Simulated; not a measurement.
The numbers below are computed, except where a source is named.
Rf II, configuration [Rn] 5f14 7s2 7p1 (not the ground configuration). Level of theory: non-relativistic Kohn-Sham, PBE, spin-polarised, spherical densities, point nucleus; open shells are filled with parallel spins first (spin-orbit coupling, left out, can overturn this in heavy ions); relativity is left out, which matters for an element this heavy (a radial shooting solver on a logarithmic mesh with Libxc functionals).

Unscreened Slater integrals over Kohn-Sham orbitals (eV). They are taken over the spin-up orbitals.

F0(7p,7p): 5.9926
F2(7p,7p): 3.3439
F0(7p,7s): 6.4296
G1(7p,7s): 4.2818
F0(7p,6p): 7.4740
F2(7p,6p): 1.8382
G0(7p,6p): 0.31470
G2(7p,6p): 0.44155
F0(7p,5f): 7.7664
F2(7p,5f): 1.0258
G2(7p,5f): 0.24959
G4(7p,5f): 0.22408
F0(7s,7s): 7.0329
F0(7s,6p): 8.6250
G1(7s,6p): 0.60238
F0(7s,5f): 9.0337
G3(7s,5f): 0.31643
F0(6p,6p): 15.892
F2(6p,6p): 8.7446
F0(6p,5f): 18.871
F2(6p,5f): 7.1668
G2(6p,5f): 3.3804
G4(6p,5f): 2.6766
F0(5f,5f): 28.053
F2(5f,5f): 14.137
F4(5f,5f): 9.3320
F6(5f,5f): 6.8949

Derived for the open shells (J is the average intra-shell exchange parameter used in DFT+U). 7p: J = F2/5 = 0.6688 eV.

Run time: the calculation behind this took 0.26 s (wall time) on one thread (processor not recorded).
